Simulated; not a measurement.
Geometry optimisation, DFT PBE, scalar-relativistic, plane waves, PAW.

Input file:

```yaml
crystal:
  lattice:
    - [11.518769, 0.0, 0.0]
    - [5.759385, 9.975547, 0.0]
    - [0.0, 0.0, 17.868765]
  atoms:
    - { symbol: H, position: [0.11111111, 0.11111111, 0.05596358] }
    - { symbol: H, position: [0.44444446, 0.11111111, 0.05596358] }
    - { symbol: H, position: [0.77777781, 0.11111111, 0.05596358] }
    - { symbol: H, position: [0.11111111, 0.44444444, 0.05596358] }
    - { symbol: H, position: [0.44444445, 0.44444444, 0.05596358] }
    - { symbol: H, position: [0.7777778, 0.44444444, 0.05596358] }
    - { symbol: H, position: [0.1111111, 0.77777778, 0.05596358] }
    - { symbol: H, position: [0.44444445, 0.77777778, 0.05596358] }
    - { symbol: H, position: [0.77777779, 0.77777778, 0.05596358] }
    - { symbol: Si, position: [0.11111111, 0.11111111, 0.13990894] }
    - { symbol: Si, position: [0.44444446, 0.11111111, 0.13990894] }
    - { symbol: Si, position: [0.77777781, 0.11111111, 0.13990894] }
    - { symbol: Si, position: [0.11111111, 0.44444444, 0.13990894] }
    - { symbol: Si, position: [0.44444445, 0.44444444, 0.13990894] }
    - { symbol: Si, position: [0.7777778, 0.44444444, 0.13990894] }
    - { symbol: Si, position: [0.1111111, 0.77777778, 0.13990894] }
    - { symbol: Si, position: [0.44444445, 0.77777778, 0.13990894] }
    - { symbol: Si, position: [0.77777779, 0.77777778, 0.13990894] }
    - { symbol: Si, position: [-0.11111112, 0.22222222, 0.18377056] }
    - { symbol: Si, position: [0.22222223, 0.22222222, 0.18377056] }
    - { symbol: Si, position: [0.55555557, 0.22222222, 0.18377056] }
    - { symbol: Si, position: [-0.11111113, 0.55555555, 0.18377056] }
    - { symbol: Si, position: [0.22222222, 0.55555555, 0.18377056] }
    - { symbol: Si, position: [0.55555557, 0.55555555, 0.18377056] }
    - { symbol: Si, position: [-0.11111114, 0.88888889, 0.18377056] }
    - { symbol: Si, position: [0.22222221, 0.88888889, 0.18377056] }
    - { symbol: Si, position: [0.55555556, 0.88888889, 0.18377056] }
    - { symbol: Si, position: [-0.11111112, 0.22222222, 0.31535542] }
    - { symbol: Si, position: [0.22222223, 0.22222222, 0.31535542] }
    - { symbol: Si, position: [0.55555557, 0.22222222, 0.31535542] }
    - { symbol: Si, position: [-0.11111113, 0.55555555, 0.31535542] }
    - { symbol: Si, position: [0.22222222, 0.55555555, 0.31535542] }
    - { symbol: Si, position: [0.55555557, 0.55555555, 0.31535542] }
    - { symbol: Si, position: [-0.11111114, 0.88888889, 0.31535542] }
    - { symbol: Si, position: [0.22222221, 0.88888889, 0.31535542] }
    - { symbol: Si, position: [0.55555556, 0.88888889, 0.31535542] }
    - { symbol: Si, position: [0.0, 0.0, 0.35921704] }
    - { symbol: Si, position: [0.33333335, 0.0, 0.35921704] }
    - { symbol: Si, position: [0.66666669, 0.0, 0.35921704] }
    - { symbol: Si, position: [-1.0e-08, 0.33333333, 0.35921704] }
    - { symbol: Si, position: [0.33333334, 0.33333333, 0.35921704] }
    - { symbol: Si, position: [0.66666669, 0.33333333, 0.35921704] }
    - { symbol: Si, position: [-1.0e-08, 0.66666667, 0.35921704] }
    - { symbol: Si, position: [0.33333333, 0.66666667, 0.35921704] }
    - { symbol: Si, position: [0.66666668, 0.66666667, 0.35921704] }
    - { symbol: H, position: [0.66666669, 0.0, 0.44036423] }
    - { symbol: H, position: [-1.0e-08, 0.33333333, 0.44036423] }
    - { symbol: H, position: [0.33333334, 0.33333333, 0.44036423] }
    - { symbol: H, position: [0.66666669, 0.33333333, 0.44036423] }
    - { symbol: H, position: [-1.0e-08, 0.66666667, 0.44036423] }
    - { symbol: H, position: [0.33333333, 0.66666667, 0.44036423] }
    - { symbol: H, position: [0.66666668, 0.66666667, 0.44036423] }
    - { symbol: B, position: [0.16666666, 0.66666667, 0.43141006] }
    - { symbol: F, position: [0.11111111, 0.44444444, 0.42301552] }
    - { symbol: F, position: [0.11654201, 0.7968432, 0.45359962] }
    - { symbol: F, position: [0.08661212, 0.61654511, 0.45359962] }
basis:
  ecutwfc: 420.0
kpoints:
  mp_grid: { grid: [2, 2, 1] }
hamiltonian:
  xc: pbe
  pseudopotentials: { kind: paw, paw: { folder: soft_1 } }
scf:
  occupations: { method: gaussian, width: 0.05 }
  lower_state_search: "off"
relax:
  f_tol: 0.03
  max_steps: 60
  adjacent_minimum: "off"
  constraints:
    - { sites: [0, 1, 2, 3, 4, 5, 6, 7, 8, 9, 10, 11, 12, 13, 14, 15, 16, 17] }
```

Run as:

```bash
$ dft run input.yaml --threads 4 --pin off --max-ram 10240MiB --backend cpu --events-out ev --progress --plain --runs-dir out
```

Question: Where does it end, and by what steps?

Answer: It did not converge within its limit. The force dipped under the threshold on the way, but the program's further checks kept it going. Limits of this set-up: coarse k mesh, thin slab, slab without dipole correction, no dispersion correction for a molecule that may bind weakly. After 59 steps the energy has fallen by 10.928 eV; F56 moved furthest, 3.53 Å. The start is strongly strained (largest force component 10 eV/Å), so its close contacts needn't be bonds. Parted: Si43–H50 (1.45 → 3.66 Å), Si43–F56 (1.90 → 5.63 Å), H50–F56 (0.90 → 2.21 Å). Joined: Si40–F54 (2.49 → 1.69 Å), H50–B53 (1.93 → 1.20 Å).

| step | energy less start (eV) | largest force component (eV/Å) | accepted |
| --- | --- | --- | --- |
| 0 | 0.0000 | 10.334 | yes |
| 3 | -7.0276 | 4.334 | yes |
| 6 | -9.1330 | 1.634 | yes |
| 9 | -10.1179 | 1.137 | yes |
| 12 | -10.3217 | 0.710 | yes |
| 15 | -10.6561 | 0.426 | yes |
| 18 | -10.7993 | 0.798 | yes |
| 21 | -10.8599 | 0.411 | yes |
| 24 | -10.8842 | 0.116 | yes |
| 27 | -10.8936 | 0.071 | yes |
| 30 | -10.8994 | 0.227 | yes |
| 33 | -10.9057 | 0.132 | yes |
| 36 | -10.9094 | 0.084 | yes |
| 39 | -10.9134 | 0.125 | yes |
| 42 | -10.9164 | 0.183 | yes |
| 45 | -10.9194 | 0.119 | yes |
| 48 | -10.9202 | 0.084 | no |
| 51 | -10.9238 | 0.026 | yes |
| 54 | -10.9253 | 0.065 | yes |
| 57 | -10.9271 | 0.192 | yes |
| 59 | -10.9279 | 0.287 | yes |

```xyz
56
Lattice="11.5188 0.0000 0.0000 5.7594 9.9755 0.0000 0.0000 0.0000 17.8688" Properties=species:S:1:pos:R:3
H 1.920 1.108 1.000
H 5.759 1.108 1.000
H 9.599 1.108 1.000
H 3.840 4.434 1.000
H 7.679 4.434 1.000
H 11.519 4.434 1.000
H 5.759 7.759 1.000
H 9.599 7.759 1.000
H 13.439 7.759 1.000
Si 1.920 1.108 2.500
Si 5.759 1.108 2.500
Si 9.599 1.108 2.500
Si 3.840 4.434 2.500
Si 7.679 4.434 2.500
Si 11.519 4.434 2.500
Si 5.759 7.759 2.500
Si 9.599 7.759 2.500
Si 13.439 7.759 2.500
Si 0.010 2.207 3.270
Si 3.831 2.222 3.338
Si 7.683 2.215 3.260
Si 1.919 5.536 3.249
Si 5.755 5.546 3.254
Si 9.600 5.547 3.284
Si 3.846 8.860 3.275
Si 7.685 8.875 3.273
Si 11.517 8.875 3.293
Si 0.205 2.424 5.622
Si 3.825 2.120 5.724
Si 7.726 2.239 5.607
Si 1.832 5.533 5.611
Si 5.824 5.504 5.626
Si 9.597 5.557 5.650
Si 3.832 8.972 5.691
Si 7.860 8.940 5.646
Si 11.392 8.964 5.652
Si 0.106 0.137 5.813
Si 3.858 0.029 6.854
Si 7.607 0.038 6.406
Si 2.367 3.601 6.863
Si 5.783 3.276 6.402
Si 9.669 3.320 6.375
Si 3.844 6.674 5.901
Si 7.684 6.713 6.396
Si 11.493 6.743 6.397
H 7.672 0.049 7.908
H 1.407 3.153 7.924
H 5.909 3.331 7.895
H 9.658 3.302 7.878
H 4.646 6.522 9.470
H 7.655 6.689 7.900
H 11.537 6.680 7.898
B 5.135 7.514 9.934
F 3.429 4.378 7.926
F 5.181 8.647 9.229
F 5.611 7.536 11.174
```

Time of the run: 15 min on 4 threads of Arm Neoverse V2 (shared host), peak memory 5.6 GiB.
